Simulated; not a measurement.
Species: the plutonium ion Pu87+. Configuration: [He] 2s2 2p3 (the NIST ground configuration). Method: Dirac Kohn-Sham, exchange-only PBE, spin-unpolarised, spherical densities, finite nucleus; open shells fill j = l - 1/2 first; Fermi nuclear charge, rms radius 5.8948 fm; computed with a radial shooting solver on a logarithmic mesh with Libxc functionals.

Radial electron density D(r) = 4 pi r^2 rho(r):

r (bohr),D(r) (e/bohr)
0.000816,18.95
0.0009054,21.73
0.001005,24.86
0.001124,28.66
0.001247,32.62
0.001384,37.03
0.001535,41.91
0.001703,47.28
0.001905,53.61
0.002114,60.00
0.002346,66.86
0.002603,74.13
0.002911,82.35
0.00323,90.23
0.003585,98.22
0.003977,106.1
0.004413,113.8
0.004936,121.4
0.005477,127.6
0.006078,132.7
0.006744,136.4
0.007543,138.6
0.00837,138.6
0.009287,136.7
0.01031,132.8
0.01143,127.1
0.01279,119.6
0.01419,111.7
0.01575,103.8
0.01747,96.55
0.01954,90.41
0.02169,86.83
0.02406,85.58
0.0267,86.51
0.02963,89.01
0.03314,92.28
0.03677,94.46
0.0408,94.49
0.04527,91.33
0.05063,83.84
0.05618,73.38
0.06234,60.54
0.06917,46.76
0.07676,33.57
0.08585,21.47
0.09526,12.93
0.1057,7.054
0.1173,3.454
0.1312,1.401
0.1456,0.5284
0.1615,0.1723
0.1792,0.04784
0.1989,0.01114
0.2224,0.001866
0.2468,0.0002843

D(r) has 2 maxima, at r = 0.00798, 0.0389 bohr, and minima at 0.0243 bohr, inside which lie 2.47 electrons.

Time and hardware: the calculation behind this took 0.06 s of wall time on one thread (processor not recorded).
